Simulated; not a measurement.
Input:
A basis named .json is the Basis Set Exchange file of that set.

Input:
```yaml
crystal:
  periodic: [false, false, false]
  atoms:
    - {symbol: Se, position_ang: [-0.21568477, 0.07062466, 0.20484246]}
    - {symbol: H, position_ang: [-1.33018741, 0.14921132, -0.80206186]}
    - {symbol: O, position_ang: [1.08293369, -0.31880620, -0.77032271]}
basis:
  gaussian:
    orbitals: def2-TZVPP
    fitting: {mean_field: def2-universal-jkfit, correlation: def2-TZVPP-RIFIT.json}
magnetization: {spin_polarized: true, initial_magnetization: 1}
correlation: {method: mp2, electrons: outside_noble_gas}
```

### Question
Predict the final energy.

### Answer
-2475.62342 Eh (RI-MP2/def2-TZVPP). The basis has 93 functions.

It need not be the lowest isomer of its formula.
